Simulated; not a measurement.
Cost and result up the ladder for BMe2(k2-BH4) (C2H10B2) (14 atoms). Total charge 0; singlet. Geometry: PBE0-D4/def2-SVP.

```xyz
14

B    -0.0059    0.0582   -0.0262
B     0.1631   -1.5649    0.7120
C    -1.2876    0.9277    0.2959
C     1.1290    0.5952   -0.9885
H    -0.9888    1.8935    0.7367
H    -1.9992    0.4448    0.9809
H    -1.8226    1.1722   -0.6371
H     1.5371    1.5433   -0.5998
H     0.7050    0.8306   -1.9791
H     1.9657   -0.1033   -1.1323
H    -0.7052   -1.9687    1.4447
H     1.1419   -2.2233    0.4623
H     0.5514   -0.4014    1.1405
H    -0.3838   -1.2039   -0.4099
```

The program on 2 threads of Arm Neoverse V1 on a shared host. Times are rough, and most runs start from the orbitals of an earlier one. r2SCAN0-D4/def2-TZVP serves as the yardstick here, not as an exact answer. Differences are given only for rows in sets of like size (and for xTB, whose basis is part of the method), since another set adds its own error. Binding counts from free atoms at the same level (B doublet, C triplet, H doublet; other spins of the atoms weren't run), without zero-point energy or a counterpoise term.

HSE06 is defined as in plane-wave codes, on full-range PBE exchange. Correlated methods freeze 4 core orbitals.

Correlated methods converge slowly with the basis.

```tsv
level	functions	binding energy per atom (eV)	difference from r2SCAN0-D4/def2-TZVP (eV)
PBE0-D4/def2-SVP	106	3.81	–
HSE06-D4/def2-TZVP	184	3.78	0.02
BHLYP-D4/def2-TZVP	184	3.71	-0.05
HF/STO-3G	30	3.85	–
PBE-D4/def2-SVP	106	3.83	–
CCSD(T)/def2-TZVP	184	3.64	-0.13
r2SCAN0-D4/def2-TZVP	184	3.76	0.00
PBE-D4/def2-TZVP (with forces)	184	3.80	0.04
PBE0-D4/def2-TZVP	184	3.78	0.02
r2SCAN-D4/def2-TZVP	184	3.79	0.02
```

Q: Estimate how long each takes.

A: HF/STO-3G 0.15 s; PBE-D4/def2-SVP 1.4 s; PBE0-D4/def2-SVP 1.5 s; BHLYP-D4/def2-TZVP 2.9 s; PBE0-D4/def2-TZVP 3 s; PBE-D4/def2-TZVP (with forces) 3.1 s; HSE06-D4/def2-TZVP 3.1 s; r2SCAN-D4/def2-TZVP 4.6 s; r2SCAN0-D4/def2-TZVP 4.6 s; CCSD(T)/def2-TZVP 52 s. On shared hardware such times vary by a factor of up to 3.
